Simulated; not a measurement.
A set of 12 reactions (group exchange), with CCSD(T)/CBS values in kJ/mol:

| reaction | ΔE |
| --- | --- |
| `COCC(=O)O` + `COC=O` → `COCCOC=O` + `O=CO` | 5.6 |
| `[NH2][GaH][SiH2]C=O` + `[CH3][InH2]` → `O=C[SiH2][CH2][InH2]` + `[NH2][GaH2]` | 3.9 |
| `C[SiH2]SS` + `CCC(F)(F)F` → `C[SiH2]C(F)(F)F` + `CCSS` | 112.9 |
| `[CH3][Ga]([Cl])[C]#N` + CH₄ → `[CH3][Ga]([CH3])[C]#N` + HCl | 128.7 |
| `C[S][Al]([NH2])[F]` + `C[O][GeH3]` → `CC[O][GeH3]` + `[NH2][Al]([F])[SH]` | -36.2 |
| `[NH2][Al]([OH])[SiH3]` + `C[SiH3]` → `[NH2][Al]([SiH3])[CH2][SiH3]` + H₂O | 120.7 |
| `COCC(=O)O` + `O=CO` → `O=C(O)C(=O)O` + `COC` | 24.9 |
| `C#CBF` + `CBC` → `C#CBBC` + `CF` | 249.3 |
| `CCO[SiH2]N` + `BN` → `NB[SiH2]N` + `CCO` | 141.0 |
| `C=C(Cl)BOC` + `[F][ZnH]` → `CO[BH][ZnH]` + `C=C(F)Cl` | 230.5 |
| `C[Se][GeH3]` + SiH₄ → `[SiH3][Se][GeH3]` + CH₄ | -121.0 |
| `C=CB(Cl)Cl` + `N#CCC1CO1` → `N#CB(Cl)Cl` + `C=CCC1CO1` | 15.0 |

Gas-phase electronic energies from the program, PBE0-D4/def2-TZVP geometries. CCSD(T)/CBS adds triple-zeta CCSD(T) − MP2 to the extrapolated MP2 energy (def2 sets, frozen cores). This one scheme is used for every species. Functionals use def2-TZVPP. B3LYP here is the variant with VWN-RPA as its local correlation; programs differ in this. def2 core potentials past Kr. For Ga, Ge, In, Se outer-core shells are correlated without core-valence functions, which leaves a few kJ/mol of doubt a bond. Scalar relativity is left out up to krypton. One conformer a species, not always the lowest.

Task: Give the mean, mean absolute and largest difference (level minus CCSD(T)/CBS, kJ/mol) for: r2SCAN-D4, PBE0-D4, B3LYP-D4, ωB97X-V, B2PLYP, PBE, B3LYP, HF/def2-TZVPP, MP2/def2-TZVPP, SCS-MP2/def2-TZVPP, HF/def2-QZVPP, HF/CBS(def2), MP2/CBS(def2), CCSD/CBS(def2). (Estimate.)

Result: the program gave:
| level | mean | mean absolute | largest |
| --- | --- | --- | --- |
| r2SCAN-D4 | -0.6 | 5.0 | -15.1 |
| PBE0-D4 | -2.9 | 6.5 | -22.4 |
| B3LYP-D4 | -0.1 | 5.5 | -13.6 |
| ωB97X-V | -0.7 | 4.2 | -16.2 |
| B2PLYP | 1.8 | 4.5 | 12.6 |
| PBE | -4.7 | 10.0 | -32.4 |
| B3LYP | 0.9 | 7.7 | -18.4 |
| HF/def2-TZVPP | 8.2 | 9.7 | 23.1 |
| MP2/def2-TZVPP | 1.7 | 3.9 | 11.8 |
| SCS-MP2/def2-TZVPP | 1.8 | 3.9 | 8.6 |
| HF/def2-QZVPP | 8.6 | 10.3 | 23.8 |
| HF/CBS(def2) | 8.7 | 10.4 | 23.9 |
| MP2/CBS(def2) | 2.0 | 4.2 | 11.2 |
| CCSD/CBS(def2) | 1.0 | 1.4 | 3.4 |

The largest T1 diagnostic in the set is 0.018, for `[F][ZnH]` (customary mark 0.02).

CCSD(T)/CBS is a level of theory with its own doubt, and the functionals carry their triple-zeta basis error, so these figures describe this set and don't rank the functionals.

Wall times of runs on species here (2 to 15 atoms): PBE0-D4/def2-TZVPP single point (45 runs), 0.2 to 7.5 s each on 2 to 4 threads, plus one NVIDIA H100 GPU for 3 of the runs; wB97X-V/def2-TZVPP single point (45 runs), 0.5 to 20 s each on 2 to 4 threads, plus one NVIDIA H100 GPU for 3 of the runs; MP2/def2-QZVPP single point (33 runs), 3.8 to 75 s each on 2 to 4 threads, plus one NVIDIA H100 GPU for 5 of the runs; PBE0-D4/def2-TZVP vibrational analysis (36 runs), 0.8 s to 7.4 min each on 2 to 4 threads, plus one NVIDIA H100 GPU for 2 of the runs. They ran on various AMD EPYC, Arm Neoverse and Intel Xeon processors (where recorded). Some hosts and some GPUs were shared, and the program was a development build.
